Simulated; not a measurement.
`[CH3][Sn]([F])([F])[C]#N` + H–F → `N#[C][Sn]([F])([F])[F]` + CH₄ at 600 K and 1 bar (ligand exchange at the Sn–C bond).

Isolated molecules relaxed with PBE0-D4/def2-TZVP; ΔE leaves out vibrations. CCSD(T)/CBS is the MP2 limit (def2-TZVPP, def2-QZVPP) plus CCSD(T) − MP2 in def2-TZVPP, frozen cores. This one scheme is used for every species. Elements past krypton have def2 core potentials. For Sn outer-core shells are correlated without core-valence functions, which leaves a few kJ/mol of doubt a bond.

```csv
species,CCSD(T)/CBS energy (Eh),H − E (kJ/mol),S (J/(mol·K))
`[CH3][Sn]([F])([F])[C]#N`,-546.28404,193.7,496.3
H–F,-100.39570,42.3,194.0
`N#[C][Sn]([F])([F])[F]`,-606.22625,93.2,442.2
CH₄,-40.46206,140.4,215.7
```

H − E and S are ideal-gas, rigid-rotor, harmonic terms from PBE0-D4/def2-TZVP. 1 Eh = 2625.50 kJ/mol, R = 8.31446 J/(mol·K).

Question: By hand: ΔE, ΔH, ΔS and ΔG.

Answer: ΔE = (-606.22625) + (-40.46206) − (-546.28404) − (-100.39570) = -0.00857 Eh = -22.5 kJ/mol. Δ(H − E) = 93.2 + 140.4 − 193.7 − 42.3 = -2.4, so ΔH = -24.9 kJ/mol. ΔS = 442.2 + 215.7 − 496.3 − 194.0 = -32.4 J/(mol·K). ΔG = -24.9 − 600 × (-32.4)/1000 = -5.5 kJ/mol.

Question: By hand: the equilibrium constant, and the temperature at which ΔG would vanish if ΔH and ΔS stayed fixed.

Answer: log₁₀ K = −ΔG/(RT ln 10) = 0.5. ΔG = 0 at ΔH/ΔS = 769 K.

TΔS isn't small against ΔH here. The sign of ΔG lies within the doubt. A doubt of 5 kJ/mol in ΔE shifts log₁₀ K by 0.4 here. Modes under 60 cm⁻¹, often nearly free rotors, make the harmonic entropy too high. These are equilibria of isolated gas molecules and say nothing of rates. Largest T1 diagnostic: 0.015 (customary marks: 0.02 for closed shells, 0.045 for open ones).

Wall-clock times of runs on species here (2 to 9 atoms): PBE0-D4/def2-TZVPP single point (4 runs), 0.15 to 11 s each on 2 to 4 threads; PBE0-D4/def2-TZVP vibrational analysis (4 runs), 1.2 to 94 s each on 2 to 4 threads, plus one NVIDIA H100 GPU for one of the runs. They ran on AMD EPYC 7R13 or Arm Neoverse V1 (where recorded). Some hosts and some GPUs were shared with other jobs. The program was a development build.
